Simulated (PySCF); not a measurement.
HBe, charge +1, singlet, geometry from GFN2-xTB (such geometries of metal compounds can be far from the true shape) (a state made from the parent by changing its charge), with bond 1-2 at 2.4 times its length. Base run: PySCF with CASSCF(2,3)/6-31G*.

Input for PySCF:
```python
from pyscf import gto, scf, mcscf
import numpy

mol = gto.Mole()
mol.atom = '''
    Be    0.00000000    0.00000000   -2.23637415
    H     0.00000000    0.00000000    1.11818707
'''
mol.basis = '6-31g*'
mol.charge = 1
mol.verbose = 4
mol.build()

mf = scf.RHF(mol)
mf.kernel()
mc = mcscf.CASSCF(mf, 3, 2)
mc.fix_spin_(ss=0.0)
mc.kernel()
occ = numpy.linalg.eigvalsh(mc.fcisolver.make_rdm1(mc.ci, mc.ncas, mc.nelecas))[::-1]
ss = mc.fcisolver.spin_square(mc.ci, mc.ncas, mc.nelecas)[0]
print('natural occupations', occ.round(4), ' <S^2>', round(ss, 4))
```

The base run was repeated with changes; each row names its change, and settings that it needs were set with it.

```tsv
change	ΔE vs base (kcal/mol)	natural occupations	<S^2> of the state
base	0.000	1.23 0.77 0.00	0.00
solver = newton	0.000	1.23 0.77 0.00	0.00
conv_tol = 1e-5	0.000	1.23 0.77 0.00	0.00
orbitals = fixed (CASCI)	?	1.30 0.70 0.00	0.00
start = MP2 natural orbitals	-0.044	1.23 0.77 0.00	0.00
active space = 4 electrons, 6 orbitals	-0.421	2.00 1.23 0.77 0.00 0.00 0.00	0.00
fix_spin_ = off	1.51	1.00 1.00 0.00	2.00
active space = 4 electrons, 5 orbitals	-0.248	2.00 1.22 0.78 0.00 0.00	0.00
correction = SC-NEVPT2	-0.597	1.23 0.77 0.00	0.00
orbitals = fixed (CASCI); correction = SC-NEVPT2	1.94	1.30 0.70 0.00	0.00
active space = 2 electrons, 4 orbitals	-0.074	1.23 0.77 0.00 0.00	0.00
```

### Question
Some entries are withheld; supply them.

### Answer

- orbitals = fixed (CASCI), ΔE vs base (kcal/mol): 9.48

Active orbitals are taken around the Fermi level unless the row says otherwise; CASSCF can end in different local minima, and two programs can end on different orbitals. State-averaged rows give the lowest state.
